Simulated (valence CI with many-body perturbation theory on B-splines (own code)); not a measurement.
E1 transitions of Rf90+

Calculated by relativistic CI+MBPT: four valence electrons over a frozen Dirac-Fock core [Ne], a basis of 11 s, 11 p, 9 d, 7 f, 5 g, 2 h, 1 i functions for each j, with the one-electron correlation potential Σ1 (screened to all orders), the two-electron term Σ2, the three-electron term Σ3, Breit, model QED; selected single and double excitations, second order for the rest (own B-spline code, finite nucleus).

No measured spectrum was set against this ion. As an estimate, large intervals hold to a few tenths of a per cent, small ones and those within an open d or f shell to about a per cent.

Lines 51 to 100 of 275 in falling wavelength, among levels below 5201.9 eV, chosen from the strongest by gf and those to the six lowest levels. Wavelengths and rates use the calculated energies. Electric multipoles are in the length gauge, E1 and E2 with the static RPA response of the core. Weak lines are less certain than strong ones. Lines between different terms over intervals too small for the method are left out, as are lines whose strength nearly cancels. The highest levels of a list are the least certain.

Levels are named by their leading jj configuration (3d3/2^4 stands for four electrons in 3d with j = 3/2), which in mixed levels can hold well under half, so a name can repeat and another be missing. Letters in brackets count levels of one name in rising energy.

```csv
λ vac (nm),Upper,Lower,A (s⁻¹),S (a.u.)
3.708,(3s 3p1/2^2 3p3/2) J=1,(3s^2 3p1/2 3p3/2) J=1,3.98e+10,3.01e-03
3.690,(3s 3p1/2 3p3/2 3d5/2) J=4 [c],(3s^2 3p3/2 3d5/2) J=4,4.00e+10,8.92e-03
3.662,(3s 3p1/2 3p3/2 3d3/2) J=4,(3s 3p1/2 3p3/2^2) J=3,1.64e+10,3.58e-03
3.653,(3s^2 3p1/2 3d3/2) J=2,(3s^2 3p1/2 3p3/2) J=1,8.57e+06,1.03e-06
3.648,(3s 3p1/2 3p3/2 3d3/2) J=2 [e],(3s^2 3p3/2 3d3/2) J=3,6.14e+10,7.35e-03
3.646,(3s 3p1/2 3d3/2^2) J=3,(3s 3p1/2 3p3/2 3d3/2) J=4,9.98e+10,1.67e-02
3.646,(3p1/2^2 3p3/2 3d3/2) J=2,(3s 3p1/2 3p3/2 3d3/2) J=2 [b],4.41e+10,5.28e-03
3.633,(3s 3p1/2 3p3/2 3d3/2) J=2 [b],(3s 3p1/2 3p3/2^2) J=3,1.52e+11,1.80e-02
3.569,(3s 3p1/2^2 3d3/2) J=1,(3s 3p1/2^2 3p3/2) J=2,1.82e+10,1.23e-03
3.566,(3p1/2^2 3p3/2 3d3/2) J=1,(3s 3p1/2 3p3/2 3d3/2) J=2 [b],1.64e+11,1.10e-02
3.445,(3s 3p1/2^2 3d3/2) J=2,(3s 3p1/2^2 3p3/2) J=2,1.56e+10,1.57e-03
3.363,(3p1/2^2 3p3/2 3d3/2) J=3,(3s 3p1/2 3p3/2 3d3/2) J=4,7.92e+10,1.04e-02
3.352,(3p1/2^2 3p3/2 3d3/2) J=2,(3s 3p1/2 3p3/2 3d3/2) J=3 [a],7.18e+10,6.67e-03
3.015,(3s^2 3p1/2 3d3/2) J=1,(3s^2 3p1/2 3p3/2) J=2,2.88e+10,1.17e-03
2.926,(3s^2 3p1/2 3d3/2) J=1,(3s^2 3p1/2 3p3/2) J=1,1.97e+09,7.32e-05
1.898,(3s 3p1/2 3p3/2 3d5/2) J=2 [b],(3s^2 3p3/2 3d3/2) J=2,1.59e+11,2.68e-03
1.871,(3s 3p1/2^2 3d5/2) J=2,(3s^2 3p1/2 3d3/2) J=1,2.89e+11,4.66e-03
1.848,(3s 3p1/2 3p3/2 3d5/2) J=4 [b],(3s^2 3p3/2 3d3/2) J=3,1.36e+11,3.82e-03
1.803,(3s 3p1/2 3p3/2 3d5/2) J=4 [c],(3s^2 3p3/2 3d3/2) J=3,6.69e+10,1.74e-03
1.800,(3s 3p1/2 3p3/2 3d5/2) J=3 [d],(3s^2 3p3/2 3d3/2) J=2,1.03e+11,2.07e-03
1.784,(3s 3p1/2 3p3/2 3d5/2) J=1 [a],(3s 3p1/2 3p3/2^2) J=1 [b],2.59e+11,2.18e-03
1.726,(3s 3p1/2 3p3/2 3d5/2) J=1 [b],(3s 3p1/2 3p3/2^2) J=1 [b],2.20e+11,1.68e-03
1.713,(3s 3p1/2^2 3d5/2) J=3,(3s^2 3p1/2 3d3/2) J=2,4.16e+10,7.23e-04
1.689,(3s 3p1/2 3p3/2 3d5/2) J=2 [b],(3s 3p1/2 3p3/2^2) J=2 [b],5.46e+11,6.49e-03
1.677,(3s 3p1/2 3p3/2 3d5/2) J=1 [c],(3s 3p1/2 3p3/2^2) J=1 [b],6.51e+11,4.55e-03
1.672,(3s^2 3d3/2 3d5/2) J=3,(3s^2 3p3/2 3d3/2) J=2,1.82e+12,2.95e-02
1.672,(3s 3p1/2 3p3/2 3d5/2) J=3 [c],(3s 3p1/2 3p3/2^2) J=2 [b],3.90e+11,6.29e-03
1.672,(3s^2 3p3/2 3d5/2) J=2,(3s^2 3p3/2^2) J=2,1.30e+12,1.49e-02
1.669,(3s 3p1/2 3p3/2 3d5/2) J=0,(3s 3p1/2 3p3/2^2) J=1 [b],2.00e+12,4.58e-03
1.666,(3s 3p1/2 3p3/2 3d5/2) J=1 [a],(3s 3p1/2 3p3/2^2) J=0,5.44e+11,3.73e-03
1.660,(3s 3p1/2^2 3d5/2) J=2,(3s^2 3p1/2 3d3/2) J=2,2.23e+09,2.51e-05
1.659,(3s^2 3p1/2 3d5/2) J=2,(3s^2 3p1/2 3p3/2) J=2,2.51e+11,2.83e-03
1.654,(3s 3p1/2 3p3/2 3d5/2) J=3 [b],(3s 3p1/2 3p3/2^2) J=3,1.36e+12,2.12e-02
1.651,(3s 3p1/2 3p3/2 3d5/2) J=2 [a],(3s 3p1/2 3p3/2^2) J=2 [a],1.26e+12,1.40e-02
1.650,(3s^2 3p1/2 3d5/2) J=3,(3s^2 3p1/2 3p3/2) J=2,1.77e+12,2.75e-02
1.649,(3s 3p1/2^2 3d5/2) J=2,(3s 3p1/2^2 3p3/2) J=1,1.20e+12,1.33e-02
1.643,(3s^2 3d3/2 3d5/2) J=2,(3s^2 3p3/2 3d3/2) J=2,7.71e+11,8.44e-03
1.639,(3s 3p1/2 3p3/2 3d5/2) J=2 [d],(3s 3p1/2 3p3/2^2) J=1 [b],2.25e+12,2.44e-02
1.638,(3s^2 3p3/2 3d5/2) J=1,(3s^2 3p3/2^2) J=0,2.02e+12,1.32e-02
1.638,(3s 3p1/2 3p3/2 3d5/2) J=4 [b],(3s 3p1/2 3p3/2^2) J=3,1.11e+12,2.18e-02
1.636,(3s^2 3d3/2 3d5/2) J=2,(3s^2 3p3/2 3d3/2) J=1,1.41e+12,1.52e-02
1.632,(3s^2 3p1/2 3d5/2) J=2,(3s^2 3p1/2 3p3/2) J=1,1.90e+12,2.04e-02
1.629,(3s 3p1/2^2 3d5/2) J=3,(3s 3p1/2^2 3p3/2) J=2,1.67e+12,2.49e-02
1.629,(3s 3p1/2 3p3/2 3d5/2) J=2 [c],(3s 3p1/2 3p3/2^2) J=1 [a],1.92e+12,2.05e-02
1.625,(3s 3p1/2 3p3/2 3d5/2) J=2 [b],(3s 3p1/2 3p3/2^2) J=3,4.04e+11,4.28e-03
1.622,(3s^2 3d3/2 3d5/2) J=1,(3s^2 3p3/2 3d3/2) J=1,9.58e+11,6.05e-03
1.622,(3s 3p1/2 3p3/2 3d5/2) J=1 [c],(3s 3p1/2 3p3/2^2) J=1 [a],1.27e+12,8.04e-03
1.621,(3s 3p1/2 3p3/2 3d5/2) J=3 [a],(3s 3p1/2 3p3/2^2) J=2 [a],2.58e+12,3.80e-02
1.621,(3s^2 3d3/2 3d5/2) J=3,(3s^2 3p3/2 3d3/2) J=3,2.30e+11,3.38e-03
1.621,(3s^2 3d3/2 3d5/2) J=1,(3s^2 3p3/2 3d3/2) J=0,1.04e+12,6.55e-03
```

The calculation behind this took 3 min of wall time on one thread of Arm Neoverse V2. The host was shared with other jobs, which can slow a run.
